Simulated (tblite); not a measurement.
C14H13NS.
InChI=1S/C14H13NS/c1-15(2)10-7-8-14-12(9-10)11-5-3-4-6-13(11)16-14/h3-9H,1-2H3

The geometry is computed with GFN2-xTB (gas phase).

Masses are those of the commonest isotopes; rigid-rotor values at the optimised geometry. 

Give the principal moments of inertia and the rotational constants in GHz.

Ia = 484.92, Ib = 1677.85, Ic = 2156.03 u·Å²; 505379 MHz·u·Å²/I gives 1042, 301.2 and 234.4 MHz, that is A = 1.0422, B = 0.3012, C = 0.2344 GHz.

Classify the top.

An asymmetric top; Ray's κ = -0.835.

Is it planar, by Δ = Ic − Ia − Ib?

Not planar: Δ = Ic − Ia − Ib = -6.75 u·Å². For a rigid frame Δ = −2 Σ m c², so Σ m c² = 3.37 u·Å² lies off the ab plane: 3.21 from hydrogen and 0.16 from heavier atoms. The atom farthest from that plane is 1.02 Å away.

Its lowest GFN2-xTB frequency is 7 cm⁻¹, too small to tell a flat minimum from a shallow saddle. No vibrational averaging or centrifugal distortion is included, and the geometry carries the error of its method.

Shape of the structure used: `[CH3:1][N:2]([CH3:3])[c:4]1[cH:5][cH:6][c:7]2[s:8][c:9]3[cH:10][cH:11][cH:12][cH:13][c:14]3[c:15]2[cH:16]1`: C1–N2–C4–C5 8°.

Wall times with 29 atoms in the input: GFN2-xTB geometry optimisation, 0.97 s; GFN2-xTB harmonic vibrations run, 2.1 s. They ran on one thread of Arm Neoverse V2. The times give a sense of scale, and aren't a controlled comparison. The hosts were shared with other jobs, which can slow a run.
